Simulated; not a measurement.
Reaction (ligand exchange at the Si–C bond): `C=C[SiH2][SiH2]O` + `O=CO` → `O=CO[SiH2][SiH2]O` + `C=C`

Gas-phase electronic energies from the program, PBE0-D4/def2-TZVP geometries. CBS: MP2 limit from def2 TZ/QZ plus the TZ coupled-cluster correction, frozen cores. This one scheme is used for every species. DFT in def2-TZVPP. B3LYP here is the variant with VWN-RPA as its local correlation; programs differ in this. Each species was taken in one conformer, which may not be the lowest.

| level | ΔE (kJ/mol) | difference from CCSD(T)/CBS |
| --- | --- | --- |
| r2SCAN-D4 | -90.2 | 1.4 |
| PBE0-D4 | -82.3 | 9.3 |
| B3LYP-D4 | -92.5 | -0.9 |
| B2PLYP | -91.3 | 0.3 |
| r2SCAN | -89.8 | 1.8 |
| PBE0 | -80.7 | 10.9 |
| HF/def2-TZVPP | -98.1 | -6.5 |
| MP2/def2-TZVPP | -88.7 | 2.9 |
| CCSD(T)/def2-TZVPP | -89.9 | 1.7 |
| MP2/def2-QZVPP | -90.1 | 1.5 |
| CCSD(T)/CBS | -91.6 | 0 |

Largest T1 diagnostic among the species: 0.016.

In def2-TZVPP, CCSD(T) changes the Hartree–Fock value by +8.2 kJ/mol (the triples alone add +0.4 kJ/mol) and MP2 changes it by +9.4 kJ/mol. The D4 term adds −3.2 kJ/mol with B3LYP and −1.6 kJ/mol with PBE0; it sums over pairs of atoms, weighted by their polarisabilities, and B3LYP, whose exchange is more repulsive, gets the larger term.

CCSD(T)/CBS has its own doubt, a few kJ/mol and more with outer-core shells, so smaller differences from it don't rank the levels.

Wall times of runs on species here (5 to 13 atoms): PBE0-D4/def2-TZVPP single point (4 runs), 0.5 to 2.2 s each on 2 to 4 threads, plus one NVIDIA H100 GPU for one of the runs; CCSD(T)/def2-QZVPP single point (2 runs), 7 s to 8 min each on 2 threads, plus one NVIDIA H100 GPU for one of the runs. They ran on various AMD EPYC and Intel Xeon processors. The hosts and some GPUs were shared, so the times are rough. The program was a development build.
